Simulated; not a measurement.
Neutral chromium, configuration [Ar] 3d5 4s1 (the NIST ground configuration). Calculated with a radial shooting solver on a logarithmic mesh with Libxc functionals: Dirac Kohn-Sham, PBEsol, spin-unpolarised, spherical densities, finite nucleus; open shells are shared between the two j in proportion to 2j + 1; Fermi nuclear charge, rms radius 3.6452 fm.

X-ray form factor f0, the Fourier transform of the density (f0(0) = 24):

sin(theta)/lambda (1/angstrom)  f0 (electrons)
0.05                                    23.324
0.1                                     21.743
0.15                                    19.920
0.2                                     18.145
0.25                                    16.474
0.3                                     14.921
0.4                                     12.244
0.5                                     10.216
0.6                                      8.787
0.8                                      7.124
1                                        6.164
1.25                                     5.165
1.5                                      4.219
2                                        2.728

Time and hardware: the run behind this took 0.11 s of wall time on one thread (processor not recorded).
